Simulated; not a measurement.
Results of a calculation; reference values are marked as such.
The calcium ion Ca4+, 16 electrons, occupied as [He] 2s2 2p5 3s2 3p4 4s1 (not the ground configuration).

Code: a radial shooting solver on a logarithmic mesh with Libxc functionals. Model: Dirac Kohn-Sham, PBE, spin-unpolarised, spherical densities, point nucleus; open shells fill j = l - 1/2 first.

Energy parts (Ry):
| part | energy |
|---|---|
| total | -1322.86867 |
| kinetic | 1334.01743 |
| electron-nucleus | -3053.71194 |
| Hartree | 462.06299 |
| exchange-correlation | -65.23715 |

Orbitals (lengths in bohr, moments of r in powers of bohr; r(max) is where P^2 peaks; r(90%) holds 90 % of the orbital's charge):
| orbital | occ. | eigenvalue (Ry) | r(90%) | <r^2> | r(max) | small-component weight |
|---|---|---|---|---|---|---|
| 1s1/2 | 2 | -299.2529 | 0.137 | 0.007930 | 0.05027 | 5.11e-03 |
| 2s1/2 | 2 | -37.65929 | 0.554 | 0.1508 | 0.2964 | 8.94e-04 |
| 2p1/2 | 2 | -32.27305 | 0.521 | 0.1239 | 0.2410 | 8.73e-04 |
| 2p3/2 | 3 | -31.98620 | 0.524 | 0.1256 | 0.2430 | 8.65e-04 |
| 3s1/2 | 2 | -8.12345 | 1.54 | 1.238 | 0.9280 | 2.11e-04 |
| 3p1/2 | 2 | -6.63302 | 1.62 | 1.347 | 0.9423 | 1.91e-04 |
| 3p3/2 | 2 | -6.59271 | 1.63 | 1.360 | 0.9470 | 1.89e-04 |
| 3d3/2 | 0 | -4.32067 | 1.81 | 1.542 | 0.9006 | 1.43e-04 |
| 3d5/2 | 0 | -4.31584 | 1.81 | 1.545 | 0.9018 | 1.43e-04 |
| 4s1/2 | 1 | -2.82637 | 3.50 | 6.744 | 2.303 | 6.06e-05 |
| 4p1/2 | 0 | -2.40070 | 3.81 | 7.939 | 2.489 | 5.36e-05 |
| 4p3/2 | 0 | -2.39230 | 3.82 | 7.991 | 2.498 | 5.33e-05 |
| 5s1/2 | 0 | -1.39750 | 6.31 | 22.85 | 4.537 | 2.88e-05 |
| 4f5/2 | 0 | -1.32366 | 4.95 | 12.65 | 2.943 | 2.54e-05 |
| 4f7/2 | 0 | -1.32357 | 4.95 | 12.66 | 2.943 | 2.54e-05 |

The highest occupied level is 4s1/2 at -38.455 eV. The configuration is held as typed, so some empty levels lie below it. The density falls to 0.001 e/bohr^3 at r = 3.58 bohr.

Cost: the run behind this needed 0.08 s of wall time on one thread (processor not recorded).
